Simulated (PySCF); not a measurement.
Lr (lawrencium, neutral) across methods

[Rn] 5f14 7s1 7p2, high-spin 4P determinant (an excited configuration). All numbers are calculated (PySCF 2.14, scalar relativity by spin-free X2C-1e, in cc-pVDZ-X2C (9s8p6d4f1g, 100 functions)). The B2PLYP total includes its PT2 part (frozen core); its orbital energies are those of the SCF part.

| method | E (hartree) | mean ε 5f β (eV) | mean ε 7s α (eV) | mean ε 7p α (eV) | Σ⟨r²⟩ (bohr²) | ⟨S²⟩ |
| --- | --- | --- | --- | --- | --- | --- |
| B2PLYP | -37530.56 | -20.535 | -9.437 | -3.834 | 109.5 | 3.750 |
| PBE0 | -37533.24 | -18.058 | -8.693 | -3.496 | 108.6 | 3.750 |
| M06-L | -37531.13 | -15.894 | -7.686 | -2.966 | 110.4 | 3.750 |
| PBEsol | -37524.78 | -15.429 | -7.858 | -2.900 | 108.2 | 3.750 |
| LDA | -37512.85 | -15.632 | -8.046 | -2.913 | 108.3 | 3.750 |
| r2SCAN | -37532.78 | -15.722 | -7.923 | -3.026 | 108.5 | 3.750 |
| UHF | -37522.03677 | -25.008 | -10.882 | -4.947 | 111.1 | 3.750 |

Problem. Estimate the same row for PBE.

Solution. E (hartree) = -37534.78; mean ε 5f β (eV) = -15.400; mean ε 7s α (eV) = -7.790; mean ε 7p α (eV) = -2.905; Σ⟨r²⟩ (bohr²) = 108.4; ⟨S²⟩ = 3.750.

Spin-orbit coupling is strong in this species (close to jj coupling), so the high-spin LS determinant is a model state, not a physical level.
